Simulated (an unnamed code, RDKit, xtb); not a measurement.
System: sum formula H$_{3}$SiO, charge 1, multiplicity 1. SMILES: [OH+]=[SiH2]

Atoms: Si1, O2, H3, H4, H5. Bonds: Si1-O2, Si1-H3, Si1-H4, O2-H5.

Optimised bond lengths (Å) and angles (degrees) at several levels: GFN-FF with xtb; UFF with RDKit; GFN1-xTB with xtb; SVWN5/def2-TZVP with the unnamed code; r2SCAN/def2-TZVP with the unnamed code; B3LYP-D3(BJ)/def2-TZVP with the unnamed code; wB97X-V/def2-TZVP with the unnamed code.

```tsv
coordinate	GFN-FF	UFF	GFN1-xTB	SVWN5/def2-TZVP	r2SCAN/def2-TZVP	B3LYP-D3(BJ)/def2-TZVP	wB97X-V/def2-TZVP
Si1-O2	1.643	1.531	1.564	?	1.569	1.570	1.567
Si1-H3	1.477	1.470	1.435	?	1.464	1.461	1.462
Si1-H4	1.474	1.471	1.435	?	1.470	1.466	1.467
O2-H5	0.969	0.966	0.962	?	0.968	0.968	0.967
O2-Si1-H3	117.2	120.0	115.3	?	113.7	113.9	114.2
O2-Si1-H4	120.8	120.0	115.2	?	121.0	121.0	120.9
```

Some entries are withheld; supply them.


- Si1-O2, SVWN5/def2-TZVP: 1.567
- Si1-H3, SVWN5/def2-TZVP: 1.480
- Si1-H4, SVWN5/def2-TZVP: 1.487
- O2-H5, SVWN5/def2-TZVP: 0.980
- O2-Si1-H3, SVWN5/def2-TZVP: 112.9
- O2-Si1-H4, SVWN5/def2-TZVP: 120.7
